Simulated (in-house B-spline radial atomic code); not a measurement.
Atomic self-consistent-field run: Bh5+. Computed with a radial B-spline atomic code at the basis-set limit: Dirac-Hartree-Fock, average of the jj configuration, Fermi nucleus of rms radius 5.97332 fm.

In the input, a minus or plus after the letter marks the j = l - 1/2 or j = l + 1/2 subshell.

Command:
```bash
python run_scf.py task.json out
```
Settings (nuclear radius in fm, mass in u):
```
Z                107
configuration    1s2 2s2 2p6 3s2 3p6 3d10 4s2 4p6 4d10 4f14 5s2 5p6 5d10 5f14 6s2 6p6 6d-2
hamiltonian      dirac
method           hf
spin_polarised   False
nucleus          fermi
rms_radius       5.97332
atomic_mass      270.13337
speed_of_light   137.035999084
```

Output (hartree, bohr):
```
 radial grid: 70 intervals, B-splines of order 8, outer radius 33.6842 bohr

 iter        energy (Eh)    residual
    1      -41753.037488    3.36e+00
    2      -41763.205094    3.38e-01
    3      -41765.090737    1.14e-01
    4      -41765.196569    4.74e-02
    5      -41765.210666    1.19e-02
    6      -41765.211764    1.35e-03
    7      -41765.211783    6.99e-04
    8      -41765.211794    8.57e-05
    9      -41765.211794    1.39e-06
   10      -41765.211794    3.24e-07

 total energy                    -41765.21179
 kinetic                           56770.3217
 electron-nucleus                -112849.5297
 electron-electron                 14313.9962

 first-order corrections (not in the total)
   Gaunt                            74.0788
   retardation                      -7.6042
   frequency dependence             -2.0737
   self-energy                      68.2362
   Uehling                         -22.2069
   Wichmann-Kroll                    1.3634
   recoil                            0.0433

 orbital      occ     eigenvalue          <r>       <r^2>       <1/r>     <1/r^2>       r_max    small
 1s1/2      2.000     -6258.2845     0.010697 0.000165154     166.112       86969    0.005948  1.83e-01
 2s1/2      2.000     -1253.5256    0.0439298  0.00236523     43.7496       16219     0.03778  4.47e-02
 2p1/2      2.000     -1215.6406    0.0346031  0.00155936     43.9811     5658.97     0.02544  4.51e-02
 2p3/2      4.000      -907.0590    0.0470746   0.0027074     27.2043     1023.79     0.03653  3.52e-02
 3s1/2      2.000      -336.5415     0.115651   0.0154946      15.517     3937.21       0.108  1.56e-02
 3p1/2      2.000      -318.8668     0.107524   0.0136628     15.4779     1451.23     0.09884  1.57e-02
 3p3/2      4.000      -244.4765     0.129684   0.0196155     11.0291     268.251      0.1204  1.28e-02
 3d3/2      4.000      -217.4370     0.110978   0.0144732     10.9089     151.344     0.09149  1.26e-02
 3d5/2      6.000      -204.0863     0.117168   0.0160054     10.1795     127.526     0.09691  1.20e-02
 4s1/2      2.000       -96.8243     0.248645   0.0699945     6.61455     1124.75      0.2393  5.97e-03
 4p1/2      2.000       -88.3813     0.244825    0.068446      6.5186     413.342      0.2341  5.89e-03
 4p3/2      4.000       -67.3749     0.285015   0.0923853     5.03697     79.1912      0.2734  4.83e-03
 4d3/2      4.000       -54.2624     0.277358   0.0886447     4.85963      43.468      0.2598  4.59e-03
 4d5/2      6.000       -50.6865     0.288575   0.0957275     4.60006     36.7761      0.2704  4.35e-03
 4f5/2      6.000       -33.4540     0.268914   0.0835832     4.36821     22.8901       0.223  3.98e-03
 4f7/2      8.000       -32.4359     0.274153   0.0867162     4.27179     21.7705      0.2275  3.88e-03
 5s1/2      2.000       -26.0285     0.500728    0.280472     3.00095     317.517       0.482  2.13e-03
 5p1/2      2.000       -22.3248     0.512226     0.29484     2.89161     112.779      0.4889  2.02e-03
 5p3/2      4.000       -16.6044     0.593068    0.394831     2.33202     21.8846      0.5637  1.61e-03
 5d3/2      4.000       -11.1429     0.637188    0.460682     2.11731      10.995      0.5886  1.38e-03
 5d5/2      6.000       -10.2806     0.663733    0.499468     2.01061     9.25353      0.6117  1.28e-03
 5f5/2      6.000        -3.8960     0.812861    0.774274     1.59968     4.30097      0.6798  8.54e-04
 5f7/2      8.000        -3.7273     0.829075     0.80456     1.56296     4.06287      0.6932  8.23e-04
 6s1/2      2.000        -6.1734      1.06076     1.25544     1.29876     72.0835      0.9851  5.81e-04
 6p1/2      2.000        -4.8745      1.14237     1.46153     1.19256     23.2686       1.045  5.02e-04
 6p3/2      4.000        -3.6605       1.3531     2.04465    0.961708     4.27533       1.232  3.59e-04
 6d3/2      2.000        -2.2436      1.71273     3.30378    0.744795     1.59768       1.502  2.20e-04

 Slater integrals (Eh)
   F0(6p1/2,6p1/2)               0.786515
   F0(6p1/2,6p3/2)               0.714723
   G2(6p1/2,6p3/2)               0.348806
   F0(6p1/2,6d3/2)               0.608813
   G1(6p1/2,6d3/2)               0.274540
   F0(6p3/2,6p3/2)               0.664322
   F2(6p3/2,6p3/2)               0.365464
   F0(6p3/2,6d3/2)               0.580269
   F2(6p3/2,6d3/2)               0.301848
   G1(6p3/2,6d3/2)               0.362708
   G3(6p3/2,6d3/2)               0.228889
   F0(6d3/2,6d3/2)               0.525610
   F2(6d3/2,6d3/2)               0.285600
```


For the Dirac Hamiltonian the kinetic term is c α·p + (β - 1)c².

Run time: the run behind this took 1.3 s of wall time on one thread (processor not recorded).
